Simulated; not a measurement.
Co V, configuration [Ne] 3s2 3p5.5 3d5 4p0.5 (fractional occupations, a model configuration). Method: scalar-relativistic Kohn-Sham, r2SCAN, spin-polarised, spherical densities, finite nucleus; open shells are filled with parallel spins first; meta-GGA in the generalised Kohn-Sham scheme; Fermi nuclear charge, rms radius 3.7875 fm; computed with a radial shooting solver on a logarithmic mesh with Libxc functionals.

X-ray form factor f0, the Fourier transform of the density (f0(0) = 23):

sin(theta)/lambda (1/angstrom),f0 (electrons)
0.05,22.765
0.1,22.101
0.15,21.107
0.2,19.900
0.25,18.579
0.3,17.217
0.4,14.574
0.5,12.257
0.6,10.403
0.8,8.012
1,6.750
1.25,5.768
1.5,4.931
2,3.422

Run time: the run behind this took 0.12 s of wall time on one thread (processor not recorded).
